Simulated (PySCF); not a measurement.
Structure elucidation problem

An unknown has the formula C₇H₁₃FOSi. Its calculated NMR data are:

$^{1}$H NMR (500 MHz, computed): δ 6.28 (s, 1H), 5.40 (br s, 1H), 5.18 (s, 2H), 4.84 (m, 2H), 4.57 (br s, 1H), 2.92 (m, 2H), 1.93 (s, 3H), 1.89 (br s, 1H).

$^{13}$C{$^{1}$H} NMR (computed): δ 150.4 (C), 150.1 (C), 146.9 (CH), 120.9 (CH2), 92.1 (CH2), 36.7 (CH2), 27.3 (CH3).

Calculated, not measured (PySCF 2.14): GFN2-xTB structure, GIAO PBE0/pcSseg-1 shieldings. Isolated molecule, equivalent nuclei averaged, a single conformation, relativity neglected.

Chemical shifts δ = σref − σ; TMS for $^{1}$H (σref 31.72), $^{13}$C (σref 186.93), all at this level.

**Question.** Which of these isomers gave the spectra?
A. C=C[C@@]1([C@@H](F)OC)CC[SiH2]1
B. C=C(C)/C=C(\CCF)[SiH2]O
C. CC(C)[C@@H]1C[C@]1([SiH3])C(=O)F

**Answer.** B. 

1. The formula gives 2 degrees of unsaturation (no ring in the answer).
2. 7 carbon signals for 7 carbons: no two carbons are equivalent.
3. Carbon types of the structure: 2 × C, 1 × CH, 3 × CH2, 1 × CH3, leaving 3 H on heteroatoms.
4. δC 150.4, 150.1: fully substituted alkene carbon; the olefinic region.
5. δC 146.9: alkene CH; an sp2 carbon of a C=C bond.
6. δC 120.9: terminal =CH2 carbon; an sp2 carbon of a C=C bond.
7. δC 92.1: sp3 CH2 bonded to F; the inductive effect lowers its shielding.
8. δC 36.7: allylic sp3 CH2; a saturated carbon with 2 carbon neighbours and no heteroatom attached.

The others: C=C[C@@]1([C@@H](F)OC)CC[SiH2]1 would give 11 signals for carbon-bound and other non-exchanging H, not 7; CC(C)[C@@H]1C[C@]1([SiH3])C(=O)F has carbons computed at 176.6, 41.0, 33.3, 24.5, 24.4, 23.3, 13.6, with a different DEPT pattern.

OH and NH positions are those of a molecule without intermolecular hydrogen bonds; in solution they move with solvent, concentration and temperature, and exchange usually removes their couplings. Splittings by $^{19}$F in the carbon and heteronuclear signals aren't shown, as no couplings were computed. Shifts are as computed. Against solution values, carbons near 30 ppm lie about +3 ppm off and those near 130 ppm about +5 ppm. Of 1211 compounds with measured shifts, 218 miss one by over three times the rms of a fit or turn the order of signals round; such compounds aren't used in these exercises. Multiplicities follow the n + 1 count of equivalent neighbours, as no J values were calculated; m marks all less simple cases, F and P coupling included.

Time and hardware: 3 timed runs behind this (PBE0/pcSseg-1 NMR shielding; inputs of 23 atoms) took 49 to 61 s of wall time each, on one thread of Arm Neoverse V1 or Arm Neoverse V2. The hosts were shared, so the times are rough.
